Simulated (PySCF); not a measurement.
**Question.** Give a PBE0-D3(BJ)/def2-SVP geometry of InChI=1S/C10H8ClN/c1-8-6-4-3-5(9(4,8)2-12)7(8)10(3,6)11/h3-7H,1H3/t3-,4-,5+,6+,7-,8-,9+,10-.

**Answer.** 
```
atom  x, y, z in Å
C1    -1.866   -1.375   -0.716
C2    -0.680   -0.596   -0.256
C3     0.164   -0.883    1.026
C4     0.138    0.627    1.403
C5     1.441    0.870    0.584
C6     0.601    1.160   -0.695
C7     0.627   -0.349   -1.075
C8     1.460   -0.638    0.205
Cl9    2.877   -1.659    0.259
C10   -0.713    0.933    0.125
C11   -1.885    1.751    0.073
N12   -2.842    2.404    0.025
H13   -2.659   -1.373    0.049
H14   -1.588   -2.421   -0.919
H15   -2.286   -0.946   -1.639
H16    0.001   -1.720    1.715
H17   -0.077    1.035    2.396
H18    2.310    1.444    0.921
H19    0.757    1.997   -1.385
H20    0.835   -0.757   -2.071
```

Orientation and origin are arbitrary. Atoms count from 1 in this order. The C–C distances run from 1.430 Å (C10–C11, drawn single) to 1.576 Å (C2–C10, drawn single), a spread of 0.146 Å. The 4-membered ring C2–C3–C4–C10 has internal angles of 89.5° to 90.7° (sum 360°, against 360° for a flat polygon); it is planar, 0.00 Å rms from its mean plane, widest ring torsion 0°. The 4-membered ring C3–C4–C5–C8 has internal angles of 89.3° to 90.8° (sum 360°, against 360° for a flat polygon); it is planar, 0.00 Å rms from its mean plane, widest ring torsion 0°. The 4-membered ring C4–C5–C6–C10 has internal angles of 89.7° to 90.6°; it is planar, 0.00 Å rms from its mean plane, widest ring torsion 1°.

Bonds between heavy atoms (Å): C1–C2 1.492, C2–C3 1.562, C3–C4 1.556, C4–C5 1.558, C5–C6 1.558, C6–C7 1.556, C7–C8 1.554, C8–Cl9 1.748, C6–C10 1.565, C10–C11 1.430, C11≡N12 1.160, C2–C7 1.562, C2–C10 1.576, C3–C8 1.554, C4–C10 1.565, C5–C8 1.555.

Level of theory: PBE0-D3(BJ)/def2-SVP geometry optimisation, gas phase (PySCF).

Point group: Cs (tolerance 0.08 Å). Stationary, but not proved a minimum.

The PBE0-D3(BJ)/def2-SVP geometry optimisation behind this (20 atoms in its input) took 3.9 min of wall time on one thread (processor not recorded).
